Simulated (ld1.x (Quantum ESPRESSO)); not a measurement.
## Fr (Z = 87) RRKJ: all-electron and pseudo phase curves

```json
{
 "Element": "francium",
 "Generator": "ld1.x (Quantum ESPRESSO) 7.5",
 "Type": "norm-conserving RRKJ (Kleinman–Bylander form)",
 "Functional": "BLYP",
 "Relativity": "scalar-relativistic",
 "Frozen core": "[Xe] 4f14 5d10",
 "Valence charge": "9",
 "Reference configuration": "6s2 6p6 7s1 7p0",
 "Partial waves": "6p (bound): rc 2.40 bohr; 6d channel at 0.45 Ry: rc 2.45 bohr; 5f channel at 0.25 Ry: rc 2.70 bohr; 6s (bound): rc 2.85 bohr",
 "Local potential": "the s channel",
 "Core correction": "none",
 "rho0": "0.005"
}
```

Occupied shells without a wave of their own: 7s. They enter only through the test configuration that unscreens the potential.

The phase is arctan(r·u′/u) with u = r·R(r), unwrapped; energies in Ry, scanned from -4 to 5 Ry. A pole is an energy at which the radial function vanishes at the test radius. The pseudo phase is shifted by a multiple of π to meet the all-electron one at the reference energy, and phase errors are pseudo minus all-electron; the curves can meet again beyond the range given. Levels narrower than the energy grid can be missing from the lists of poles.

**Question.** For each channel, where are the poles, and over which energies does the pseudopotential scatter like the atom?

**Answer.**

| channel | radius (bohr) | reference energy (Ry) | poles, all-electron | poles, pseudo | unbroken range about the reference energy with phases within 0.05 rad | phase error 1 Ry above the reference energy (rad) |
| --- | --- | --- | --- | --- | --- | --- |
| s | 3.09 | -2.08 | -1.90, 3.65 | -1.91, 1.71 | below -0.8 | -0.031 |
| p | 3.09 | -0.88 | -0.35 | -0.37, 4.05 | below 0.8 | -0.013 |
| d | 3.09 | 0.45 | 1.75 | 1.67 | below 2.6 | -0.009 |
| f | 3.09 | 0.25 | 1.12, 4.94 | 0.99 | below 0.5 | -0.109 |

A Bessel basis up to 400 Ry misses an occupied level by 0.05 Ry, so cutoffs and ghosts were not judged.

Phases in the f channel:

```tsv
E (Ry)	all-electron	pseudo
-4.00	1.418	1.417
-3.52	1.409	1.408
-3.04	1.399	1.397
-2.56	1.385	1.384
-2.08	1.369	1.367
-1.60	1.347	1.344
-1.12	1.315	1.312
-0.64	1.264	1.260
-0.16	1.159	1.156
0.32	0.755	0.754
0.80	-1.232	-1.330
1.28	-1.652	-1.765
1.76	-1.848	-2.113
2.24	-2.203	-3.256
2.72	-3.518	-4.238
3.20	-4.327	-4.485
3.68	-4.534	-4.588
4.16	-4.627	-4.647
4.64	-4.684	-4.687
```

The calculation behind this took 4.1 s (wall time) on one thread (processor not recorded).
